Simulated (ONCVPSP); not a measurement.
## Cu ONCV: all-electron and pseudo phase curves

Cu, optimised norm-conserving Vanderbilt (ONCV), made with ONCVPSP 4.0.1 (PBE, scalar-relativistic). Core [Ne], reference 3s2 3p6 3d10 4s1. Waves: 3s+4s: rc 1.15 bohr, ncon 4, nbas 8, qcut 11.7 1/bohr, 2 projectors; 3p: rc 1.05 bohr, ncon 3, nbas 6, qcut 11.6 1/bohr, 1 projector; 3d: rc 1.05 bohr, ncon 4, nbas 9, qcut 15.9 1/bohr, 2 projectors, debl 0.6 Ha. Local part: polynomial inside 0.80 bohr (lpopt 4, dvloc0 6 Ha). Core correction: none.

The phase is arctan(r·R′/R) of the radial function R(r), unwrapped; energies in Ha, scanned from -6 to 5 Ha. A pole is an energy at which the radial function vanishes at the test radius. The pseudo phase is shifted by a multiple of π to meet the all-electron one at the reference energy, and phase errors are pseudo minus all-electron; the curves can meet again beyond the range given. Levels narrower than the energy grid can be missing from the lists of poles.

**Question.** For each channel, where are the poles, and over which energies does the pseudopotential scatter like the atom?

**Answer.**

| channel | radius (bohr) | reference energy (Ha) | poles, all-electron | poles, pseudo | unbroken range about the reference energy with phases within 0.05 rad | phase error 1 Ha above the reference energy (rad) |
| --- | --- | --- | --- | --- | --- | --- |
| s | 1.16 | -0.17 | -3.31 | -3.31 | the whole range | +0.000 |
| p | 1.06 | -2.65 | -0.95 | -0.95 | the whole range | -0.000 |
| d | 1.06 | -0.19 | 1.60 | 1.60 | the whole range | -0.000 |

Phases in the p channel:

| E (Ha) | all-electron | pseudo |
| --- | --- | --- |
| -5.96 | 0.928 | 0.927 |
| -5.68 | 0.862 | 0.861 |
| -5.40 | 0.777 | 0.776 |
| -5.12 | 0.666 | 0.664 |
| -4.84 | 0.516 | 0.513 |
| -4.56 | 0.314 | 0.311 |
| -4.28 | 0.053 | 0.050 |
| -4.00 | -0.251 | -0.253 |
| -3.72 | -0.551 | -0.553 |
| -3.44 | -0.804 | -0.805 |
| -3.16 | -0.998 | -0.998 |
| -2.88 | -1.142 | -1.142 |
| -2.60 | -1.251 | -1.251 |
| -2.32 | -1.335 | -1.335 |
| -2.04 | -1.401 | -1.401 |
| -1.76 | -1.456 | -1.456 |
| -1.48 | -1.501 | -1.501 |
| -1.20 | -1.540 | -1.540 |
| -0.92 | -1.574 | -1.575 |
| -0.64 | -1.605 | -1.605 |
| -0.36 | -1.633 | -1.634 |
| -0.08 | -1.659 | -1.660 |
| 0.20 | -1.684 | -1.685 |
| 0.48 | -1.708 | -1.710 |
| 0.76 | -1.732 | -1.734 |
| 1.04 | -1.755 | -1.758 |
| 1.32 | -1.779 | -1.782 |
| 1.60 | -1.804 | -1.807 |
| 1.88 | -1.830 | -1.834 |
| 2.16 | -1.857 | -1.862 |
| 2.44 | -1.887 | -1.893 |
| 2.72 | -1.919 | -1.926 |
| 3.00 | -1.954 | -1.963 |
| 3.28 | -1.994 | -2.005 |
| 3.56 | -2.040 | -2.053 |
| 3.84 | -2.092 | -2.109 |
| 4.12 | -2.153 | -2.174 |
| 4.40 | -2.225 | -2.252 |
| 4.68 | -2.311 | -2.346 |
| 4.96 | -2.416 | -2.461 |

Timing: the ONCVPSP run behind this took 2.3 s of wall time on one thread (processor not recorded).
